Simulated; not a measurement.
Reactions of C₂H₇GeN (`CC=[N][GeH3]`).

Calculated with an electronic-structure code (gas phase, PBE0-D4/def2-TZVP geometries, no zero-point term in ΔE). CCSD(T)/CBS is the MP2 limit (def2-TZVPP, def2-QZVPP) plus CCSD(T) − MP2 in def2-TZVPP, frozen cores. This one scheme is used for every species, atoms too. Double bonds are as drawn, so ΔE can hold a change between cis and trans. DFT in def2-TZVPP. B3LYP here is the variant with VWN-RPA as its local correlation; programs differ in this. No spin–orbit coupling; open shells (•) take unrestricted orbitals. Spin–orbit coupling would lower the free atoms: a little for C; clearly for Ge. Bonds to Ge, Se are less sure, by a few kJ/mol each and by 10 to 20 or more in all where they break to atoms, as the def2 sets lack core-valence functions. Scalar relativity is left out up to krypton. Each species was taken in one conformer, which may not be the lowest.

```tsv
reaction	B3LYP-D4 (eV)	CCSD(T)/CBS(def2) (eV)
`C/C=[N]\[GeH3]` + `N=C=[Se]` → `CN=C=[Se]` + `C=[N][GeH3]`	0.27	0.31
`C/C=[N]\[GeH3]` + `OC(F)(F)F` → `FC(F)(F)[O][GeH3]` + `CC=N`	-0.45	-0.42
`C/C=[N]\[GeH3]` → `C=[N][GeH2][CH3]`	-0.16	-0.21
`C/C=[N]\[GeH3]` → `C=C[NH][GeH3]`	-0.04	-0.02
`C/C=[N]\[GeH3]` + `CBF` → `FB[CH2][GeH3]` + `CC=N`	-0.02	-0.08
`C/C=[N]\[GeH3]` → `C=[N][GeH3]` + `[CH2]` (triplet)	4.63	4.69
`C/C=[N]\[GeH3]` + H₂ → `C=[N][GeH3]` + CH₄	-0.54	-0.52
`C/C=[N]\[GeH3]` → `CC=N` + `[GeH2]`	1.51	1.67
`C/C=[N]\[GeH3]` → `C[N](C)[GeH]`	-0.23	-0.16
`C/C=[N]\[GeH3]` → 2 C• + Ge• + 7 H• + N•	39.99	39.93
```

Largest T1 diagnostic: 0.016, for `N=C=[Se]`.

Wall-clock times of runs on species here (2 to 11 atoms): PBE0-D4/def2-TZVPP single point (16 runs), 0.05 to 3.7 s each; PBE0-D4/def2-TZVP vibrational analysis (14 runs), 0.15 s to 3.1 min each. They ran on 2 to 4 threads of various AMD EPYC, Arm Neoverse and Intel Xeon processors (where recorded). Some hosts were shared, and the program was a development build.
